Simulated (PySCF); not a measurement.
Molecule: SMILES [SiH2](N=C)C, C2H7NSi.

Cartesian coordinates in Å; atom numbers follow the order of the lines, from 1:
```xyz
11

C     2.139    0.353    0.373
N     1.098    0.615   -0.290
Si   -0.277   -0.469   -0.479
C    -1.810    0.398    0.152
H     2.960    1.092    0.448
H     2.320   -0.602    0.914
H    -0.403   -0.760   -1.938
H    -0.057   -1.763    0.257
H    -1.745    0.569    1.237
H    -2.709   -0.204   -0.049
H    -1.926    1.373   -0.345
```

Spin–spin couplings on one PBE0-D3(BJ)/def2-SVP geometry, PySCF 2.14, gas phase, non-relativistic, equivalent pairs averaged (spin–dipole term only in couplings to heteroatoms); isotopes ¹³C, ¹H, ²⁹Si, ¹⁵N; functional B3LYP.

How do the couplings (Hz) change with the basis set? Times are CPU seconds on shared hosts with different chips, so compare them loosely. Far from the basis limit: 6-31G*, pcJ-0, def2-TZVP, cc-pVTZ.

## Answers


```tsv
basis set	functions	¹J(C1,H5)	¹J(Si3,H7)	¹J(C1,H6)	¹J(C4,H9)	¹J(Si3,C4)	¹J(C1,N2)	²J(H5,H6)	core-s
6-31G*	74	177.3	-175.9	164.0	138.0	-63.7	-13.7	21.7	5.7
pcJ-0	77	161.7	-209.1	144.2	112.8	-47.2	3.7	20.3	4.9
def2-TZVP	172	175.8	-167.2	158.1	123.6	-51.4	-5.3	22.7	15
pcJ-1	182	185.4	-211.8	165.8	131.6	-59.0	-7.1	24.6	41
cc-pVTZ	222	168.7	-153.7	151.4	116.4	-46.3	-12.1	22.7	22
```

The Fermi-contact term samples the wavefunction at the nucleus, which is why sets with added tight s functions (names with J) are made for couplings.

Hardware for the timed runs behind this: one thread of Arm Neoverse V2 (where recorded). Some machines were shared with other jobs.
